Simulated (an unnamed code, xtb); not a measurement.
**Isomers of C7H7O+ in order of energy**

3 gas-phase structures of C7H7O+, from a drawn sample of its isomers (lower ones may exist). Each was relaxed with GFN2-xTB; where two conformers were screened, the lower at r2SCAN-D4/def2-SVP is listed:

A. `C1=C[C+]2OC=C[C@@H]2C1`, a singlet
B. `C=Cc1cccc[o+]1`, a singlet
C. `C#CC1=C[C+](OC)C1`, a singlet

Question: Which do you expect lowest at r2SCAN-D4/def2-SVP, and how would the others follow?

Answer: Calculated order at r2SCAN-D4/def2-SVP: B (0.000), A (0.770), C (3.014) eV.

Energies above the lowest of each column, in eV; the last columns are at PBE0-D3(BJ)/def2-SVP geometries and were run for some of them only (a dash: not run or not comparable):

| structure | GFN2-xTB | HF/STO-3G | r2SCAN-D4/def2-SVP | PBE0-D3(BJ)/def2-SVP | CCSD(T)/def2-SVP + ΔMP2/def2-TZVPP |
| --- | --- | --- | --- | --- | --- |
| B | 0.000 | 0.000 | 0.000 | 0.000 | 0.000 |
| A | 0.121 | 0.043 | 0.770 | 0.609 | 0.661 |
| C | 2.426 | 2.773 | 3.014 | – | – |

Every level run on B puts it lowest or level with the lowest. Flexible structures stand in one conformer each, not always the lowest. Frequencies (GFN2-xTB) were run for A, B alone. ΔMP2 is the change of the MP2 energy from the smaller to the larger basis.

Programs: unnamed code, xtb 6.7.1.

Wall-clock times with 15 atoms in the input: unnamed code (12 runs), 0.3 to 61 s each. They ran on 4 threads of Arm Neoverse N1. The times give a sense of scale. The hosts were shared, and the unnamed code was a development build.
